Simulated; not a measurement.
Isoelectronic series with 17 electrons, each ion in its NIST ground configuration. All-electron calculation, Dirac Kohn-Sham, PBEsol, spin-unpolarised, spherical densities, finite nucleus; open shells fill j = l - 1/2 first; Fermi nuclear charge, rms radius of each element as measured or else 0.836 A^(1/3) + 0.57 fm. Program: a radial shooting solver on a logarithmic mesh with Libxc functionals. Total energies (hartree) and mean radii <r> (bohr):

ion    configuration  E (hartree)   3p3/2    3p1/2
U75+    [Ne] 3s2 3p5  -21013.2111  0.1442   0.1291
Np76+   [Ne] 3s2 3p5  -21558.3382  0.1424   0.1270
Pu77+   [Ne] 3s2 3p5  -22112.3434  0.1406   0.1250
Am78+   [Ne] 3s2 3p5  -22677.4517  0.1388   0.1230
Cm79+   [Ne] 3s2 3p5  -23253.8640  0.1370   0.1210
Bk80+   [Ne] 3s2 3p5  -23840.6784  0.1354   0.1191
Cf81+   [Ne] 3s2 3p5  -24438.4757  0.1337   0.1172
Es82+   [Ne] 3s2 3p5  -25047.9017  0.1321   0.1153
Fm83+   [Ne] 3s2 3p5  -25668.8421  0.1305   0.1135
Md84+   [Ne] 3s2 3p5  -26302.1133  0.1289   0.1117
No85+   [Ne] 3s2 3p5  -26947.8089  0.1274   0.1099
Lr86+   [Ne] 3s2 3p5  -27605.7614  0.1259   0.1082
Rf87+   [Ne] 3s2 3p5  -28277.3247  0.1244   0.1064
Db88+   [Ne] 3s2 3p5  -28962.4184  0.1230   0.1047
Sg89+   [Ne] 3s2 3p5  -29661.4554  0.1216   0.1031
Bh90+   [Ne] 3s2 3p5  -30374.8724  0.1202   0.1014
Hs91+   [Ne] 3s2 3p5  -31103.4079  0.1188  0.09977
Mt92+   [Ne] 3s2 3p5  -31845.9758  0.1175  0.09816
Ds93+   [Ne] 3s2 3p5  -32604.6926  0.1162  0.09656

Cost: 19 timed runs behind this needed 0.07 s of wall time each, on one thread (processor not recorded).
